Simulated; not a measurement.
Total energies of Ti(C5H4I)Cl3 (C₅H₄Cl₃ITi) from the program at PBE0-D4/def2-TZVP, gas phase (1 Eh = 27.2114 eV = 2625.5 kJ/mol). The reference geometry is relaxed at PBE-D4/def2-SVP.

Cartesian coordinates in Å:
```
Ti 0.164 -1.090 -0.588
C -1.059 0.894 -0.117
I -2.879 1.219 -1.091
C 0.225 1.292 -0.601
C 1.191 0.830 0.335
C 0.505 0.157 1.393
C -0.889 0.195 1.117
H 0.421 1.817 -1.541
H 2.278 0.928 0.235
H 0.977 -0.349 2.244
H -1.687 -0.260 1.713
Cl -1.497 -2.511 -0.235
Cl 1.982 -2.249 -0.075
Cl 0.268 -0.874 -2.790
```

| state | geometry | energy (Eh) |
| --- | --- | --- |
| charge 0 singlet | reference | -2720.20030 |
| charge 1 doublet | reference | -2719.86920 |
| charge -1 doublet | reference | -2720.27229 |
| free Ti atom (triplet) | – | -849.14317 |
| free C atom (triplet) | – | -37.80537 |
| free I atom (doublet) | – | -297.69312 |
| free H atom (doublet) | – | -0.50104 |
| free Cl atom (doublet) | – | -459.99739 |

In the def2 sets I takes a core potential; there is no spin–orbit coupling.

Problem. Work out the vertical ionisation energy to the doublet.

Solution. E(charge 1 doublet) − E(charge 0 singlet) = -2719.86920 − (-2720.20030) = 0.33110 Eh = 9.01 eV. For comparison, −ε of the highest occupied level is 7.42 eV at this level, 1.59 eV less.

Problem. Work out the vertical electron affinity, to the doublet.

Solution. E(charge 0 singlet) − E(charge -1 doublet) = -2720.20030 − (-2720.27229) = 0.07199 Eh = 1.96 eV. The basis lacks diffuse functions, which makes affinities too small.

Problem. Give the fundamental gap IE − EA, the Mulliken electronegativity (IE + EA)/2 and the hardness (IE − EA)/2.

Solution. From the values in Eh: IE − EA = 0.33110 − 0.07199 = 0.25911 Eh = 7.05 eV; (IE + EA)/2 = 5.48 eV; (IE − EA)/2 = 3.53 eV. The HOMO–LUMO gap of the same run is 4.40 eV, 2.65 eV smaller than the fundamental gap.

Problem. What is the binding energy per atom against free atoms?

Solution. Atoms: 1 × (-849.14317) + 5 × (-37.80537) + 1 × (-297.69312) + 4 × (-0.50104) + 3 × (-459.99739) = -2717.85947 Eh. Binding: -2717.85947 − (-2720.20030) = 2.34083 Eh = 63.70 eV, or 4.55 eV for each of 14 atoms (no zero-point energy, no counterpoise term).

Timing: 3 timed runs behind this (PBE0-D4/def2-TZVP single point; inputs of 14 atoms) needed 48 s to 4.5 min of wall time each, on 6 threads of AMD EPYC. Launch command: `dft run in.yaml --threads 6 --pin off --events-out ev --progress --plain --max-ram 7833MiB`. The hosts were shared with other jobs. The program was a development build.
